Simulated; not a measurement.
Input file for the program: U-r2SCAN/cc-pVTZ on BFH4O (SMILES BF.O), a point of a bond scan (R = 1.801 Å).

Input:
```yaml
crystal:
  periodic: [false, false, false]
  atoms:
    - {symbol: B, position_ang: [-0.69712148, 0.24214872, 0.15347662]}
    - {symbol: H, position_ang: [-1.05163071, 0.46564738, 1.90482679]}
    - {symbol: H, position_ang: [-1.54976694, -0.17853158, -0.57952617]}
    - {symbol: F, position_ang: [0.15679436, 1.16836710, -0.40105240]}
    - {symbol: O, position_ang: [0.34632678, -1.19622151, 0.24625223]}
    - {symbol: H, position_ang: [1.12413546, -0.97129229, 0.77640151]}
    - {symbol: H, position_ang: [0.66293638, -1.39759941, -0.64584812]}
basis:
  gaussian:
    orbitals: cc-pVTZ
hamiltonian:
  xc: {name: r2SCAN}
magnetization: {spin_polarized: true, initial_magnetization: 0}
```

It printed:

```
WARN dft: RAYON_NUM_THREADS=1 ignored (pool sized by the plan → 1); use --threads N
Functional definition: r2SCAN
integrals: 0.04 GiB planned
765 factors; their error is unknown
mean field: 0.54 GiB planned
mean field evaluation 1: about -5500.4840 eV, gradient 3.6e1 eV
mean field evaluation 2: about -5494.4624 eV, gradient 5.7e1 eV
mean field evaluation 4: about -5504.5042 eV, gradient 9.6e-1 eV
mean field evaluation 8: about -5504.4868 eV, gradient 2.7e-2 eV
mean field evaluation 16: about -5504.4868 eV, gradient 3.2e-5 eV
mean field -5504.48677257 eV, -202.2861578168 hartree, gradient 3.2e-5 eV, S^2 0.000000; 0 other end points of the search recorded, 0 dependent functions left out
reference -5504.48678400 eV, -202.2861582367 hartree; 13, 13 occupied and 133, 133 virtual orbitals, 765 factors
Total energy: -5504.48678400 eV, -202.2861582367 hartree
```

Self-consistency was reached.

Cost: around 4 core-seconds (rough).
